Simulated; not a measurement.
Values are calculated unless marked as measured or tabulated.
Cs V, 51 electrons, occupied as [Kr] 4d10 5s1.5 5p3 6s0.5 (fractional occupations, a model configuration).

Code: a radial shooting solver on a logarithmic mesh with Libxc functionals. Model: scalar-relativistic Kohn-Sham, LDA (Slater exchange, Perdew-Wang correlation), spin-polarised, spherical densities, finite nucleus; open shells are filled with parallel spins first (spin-orbit coupling, left out, can overturn this in heavy ions); Fermi nuclear charge, rms radius 4.8041 fm.

Energy parts (eV):
total: -211594.68
kinetic: 222873.28
electron-nucleus: -509839.89
Hartree: 80389.78
exchange-correlation: -5017.86

Orbitals (lengths in bohr, moments of r in powers of bohr):
orbital  occ.  eigenvalue (eV)   <1/r>
1s up       1        -35806.45   59.34
1s down     1        -35806.20   59.34
2s up       1        -5657.874   13.63
2s down     1        -5657.726   13.63
2p up       3        -5083.427   13.00
2p down     3        -5083.229   13.00
3s up       1        -1213.275   4.910
3s down     1        -1213.048   4.910
3p up       3        -1028.334   4.664
3p down     3        -1028.090   4.664
3d up       5        -755.9825   4.422
3d down     5        -755.7534   4.422
4s up       1        -266.6085   2.022
4s down     1        -266.1242   2.023
4p up       3        -207.3213   1.860
4p down     3        -206.7776   1.862
4d up       5        -120.9103   1.591
4d down     5        -120.1276   1.599
5s up       1         -69.9596  0.8131
5s down   0.5         -66.6834  0.8189
5p up       3         -54.5690  0.7153
5p down     0         -51.2194  0.7137
6s up     0.5         -28.6980  0.3992
6s down     0         -27.1572  0.3865

The highest occupied level is 6s up at -28.698 eV. The configuration is held as typed, so some empty levels lie below it. The spin density at the nucleus is 80.79 e/bohr^3 (1s -0.43, 2s 0.22, 3s -0.03, 4s -0.34, 5s 63.34, 6s 18.04). Spin moment in Bohr magnetons: 4. Summed over all electrons, <r^2> = 36.24 bohr^2, which gives a Langevin (diamagnetic) susceptibility term of -28.7 x 10^-6 cm^3/mol.

The run behind this took 0.2 s of wall time on one thread of Arm Neoverse V2. The host was shared with other jobs, which can slow a run.
